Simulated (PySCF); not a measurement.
**Ionisation energy of Mt⁸¹⁺ by level of theory**

Mt⁸¹⁺ [Ar] 3d10 → Mt⁸²⁺ [Ar] 3d9 [3d3/2^4 3d5/2^5, M_J = 5/2], as a difference of total energies. Calculation: PySCF 2.14, in an uncontracted even-tempered set (14 s from 34 bohr⁻², ratio 2.8; 13 p from 44 bohr⁻², ratio 2.8; 8 d from 44 bohr⁻², ratio 2.8; 3 f from 150 bohr⁻², ratio 3); the two-component X2C-1e Hamiltonian. Correlated levels: [Ne] frozen; the 58 highest virtual spinors dropped. "Screened" scales the spin-orbit matrix elements by Boettger's factors to mimic the two-electron term; Breit and QED terms are absent.

| method | ionisation energy (eV) |
| --- | --- |
| GHF (spin-free) | 11636.4 |
| GMP2 (spin-free) | 11637.8 |
| GHF (screened spin-orbit) | 11464.7 |
| GMP2 (screened spin-orbit) | 11466.2 |

Breit and QED terms and the two-electron picture change are absent.

The spin-free rows lack the spin-orbit shift.

For comparison: 11460 ± 160 eV (theoretical estimate listed by NIST; NIST Atomic Spectra Database, ionization energies).
